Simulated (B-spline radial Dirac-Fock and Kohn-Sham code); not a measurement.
Kohn-Sham estimates against Dirac-Fock for the levels of Cf⁸⁸⁺

System: the Cf⁸⁸⁺ ion, [He] 2s2 2p6.

The density-functional columns are spherical, spin-unpolarised Dirac-Kohn-Sham results without Breit or QED terms: −ε is minus the orbital energy of the initial state and ΔSCF the difference of two total energies. The reference in the last column comes from Dirac-Fock ΔSCF + Breit + QED. All numbers are from a radial finite-basis atomic code, in eV; a selection of levels is shown. For the 1s level of heavy atoms much of the gap between ΔSCF and the reference is the Breit and QED part, -891.9 eV here; for other levels the error of the functional can be larger.

```
     level    LDA −ε  LDA ΔSCF  Dirac-Fock
    K (1s)  144727.6  145663.8    144748.1
   L1 (2s)   34960.8   35193.6     35161.2
L2 (2p1/2)   34294.1   34586.9     34399.8
L3 (2p3/2)   28860.2   29090.8     29024.8
```

For the outermost level NIST gives 29000 ± 300 eV (theoretical); the differences from it are LDA −ε -139.81, LDA ΔSCF +90.80, Dirac-Fock +24.81 eV.

Values without a named source are computed, but for edge energies of neutral atoms, which are taken from tables.
